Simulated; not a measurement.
Values are calculated unless marked as measured or tabulated.
All-electron atom: Hf+ in [Xe] 4f14 5d1 6s1 6p1 (not the ground configuration). Code: a radial shooting solver on a logarithmic mesh with Libxc functionals. Model: scalar-relativistic Kohn-Sham, r2SCAN, spin-polarised, spherical densities, finite nucleus; open shells are filled with parallel spins first (spin-orbit coupling, left out, can overturn this in heavy ions); meta-GGA in the generalised Kohn-Sham scheme; Fermi nuclear charge, rms radius 5.347 fm.

Local quantities along the radius. ELF = 1/(1 + alpha^2) is the electron localisation function; alpha = (tau - tau_W)/tau_unif compares the Pauli kinetic energy density with that of the uniform gas (summed over spins); s = |grad rho|/(2 (3 pi^2)^(1/3) rho^(4/3)) is the reduced gradient. tau is taken from the large components.

r (bohr)	ELF	alpha	s
0.002062	0.999	0.02883	0.6494
0.002816	0.999	0.03414	0.6022
0.003817	0.998	0.04299	0.5791
0.005215	0.996	0.05940	0.5774
0.007124	0.992	0.09176	0.5983
0.009733	0.974	0.1628	0.6422
0.0133	0.899	0.3358	0.7005
0.01802	0.647	0.7379	0.7235
0.02462	0.357	1.341	0.5875
0.03363	0.398	1.230	0.3374
0.04595	0.664	0.7111	0.2922
0.06277	0.730	0.6074	0.4126
0.08507	0.475	1.052	0.4830
0.1162	0.375	1.290	0.2633
0.1588	0.684	0.6792	0.2632
0.2169	0.625	0.7747	0.4996
0.294	0.254	1.715	0.3643
0.4016	0.619	0.7852	0.1822
0.5487	0.677	0.6911	0.4244
0.7496	0.394	1.241	0.5841
1.024	0.432	1.146	0.5166
1.388	0.575	0.8606	0.7356
1.896	0.286	1.582	1.163
2.59	0.264	1.668	0.9564
3.539	0.626	0.7732	1.085
4.834	0.498	1.004	2.186
6.552	0.104	2.937	5.403
8.951	0.003	17.32	18.42

On this mesh the ELF has minima near r = 0.029, 0.100, 0.29, 0.87, 2.2 bohr, which separate the shells, and maxima near 0.053 (0.74), 0.18 (0.73), 0.47 (0.71), 1.4 (0.57), 3.5 (0.63).

The calculation behind this took 0.32 s (wall time) on one thread of Arm Neoverse V2. The host was shared, so the time is rough.
